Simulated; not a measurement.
Species: Pu14+. Configuration: [Xe] 4f14 5d9 6s2 6p1 (not the ground configuration). Method: scalar-relativistic Kohn-Sham, PBEsol, spin-polarised, spherical densities, finite nucleus; open shells are filled with parallel spins first (spin-orbit coupling, left out, can overturn this in heavy ions); Fermi nuclear charge, rms radius 5.8948 fm; computed with a radial shooting solver on a logarithmic mesh with Libxc functionals.

Normalised radial functions P(r) = r R(r), r in bohr:

| r | 6s up |
|---|---|
| 0.001921 | 0.1275 |
| 0.002562 | 0.1448 |
| 0.003389 | 0.1589 |
| 0.004521 | 0.1668 |
| 0.005981 | 0.1630 |
| 0.007978 | 0.1404 |
| 0.01056 | 0.0937 |
| 0.01408 | 0.0163 |
| 0.01863 | -0.0826 |
| 0.02484 | -0.1865 |
| 0.03314 | -0.2475 |
| 0.04384 | -0.2092 |
| 0.05848 | -0.0366 |
| 0.07737 | 0.2058 |
| 0.1032 | 0.3497 |
| 0.1365 | 0.1918 |
| 0.1821 | -0.2329 |
| 0.241 | -0.4841 |
| 0.3214 | -0.1514 |
| 0.4286 | 0.5107 |
| 0.5672 | 0.6328 |
| 0.7564 | -0.1301 |
| 1.001 | -0.9821 |
| 1.335 | -1.0700 |
| 1.766 | -0.5489 |
| 2.356 | -0.1289 |
| 3.117 | -0.0129 |
| 4.157 | -0.0004 |

6s up: eigenvalue -259.48 eV, 5 radial nodes at r = 0.0148, 0.0611, 0.157, 0.343, 0.729 bohr, <r> = 1.21 bohr, 90 % of the charge inside 1.67 bohr.

Time and hardware: the calculation behind this took 0.32 s (wall time) on one thread (processor not recorded).
